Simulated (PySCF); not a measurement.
In(H)2(OH)(MeCN) (C₂H₆InNO), SMILES CC#N.[InH2][OH] (of its parts, which are bonded in the computed structure), neutral, multiplicity 1.

The structure is a stationary point at B3LYP-D3(BJ)/def2-SVP. The structure was generated by enumeration; whether it is a known compound was not checked. The def2 effective core potentials stand for the cores of In; spin–orbit coupling is left out.

Two levels are set side by side: TDA-PBE/def2-SVPD (PySCF) and TDA-B3LYP/def2-SVPD (PySCF). Vertical, same geometry. The lowest singlet is HOMO→LUMO 97 % with PBE and HOMO→LUMO 94 % with the other functional; states are paired by order. Differences are taken from unrounded values.

```tsv
quantity	TDA-B3LYP
lowest singlet excitation (eV)	5.58
lowest triplet excitation (TDA) (eV)	5.28
```

### Question
What does TDA-PBE give, and how far is it from TDA-B3LYP? (An estimate is asked for; the answer gives what the named calculation found.)

### Answer

| quantity | TDA-PBE | TDA-PBE minus TDA-B3LYP |
|---|---|---|
| lowest singlet excitation (eV) | 4.65 | -0.93 |
| lowest triplet excitation (TDA) (eV) | 4.42 | -0.86 |

Functionals without exact exchange tend to place singlet excitations lower, as here. Differences between two approximate levels are no errors against the true value.

Rough cost on one machine, each run with all the roots and properties that it gave: TDA-B3LYP against TDA-PBE within a factor of 2.
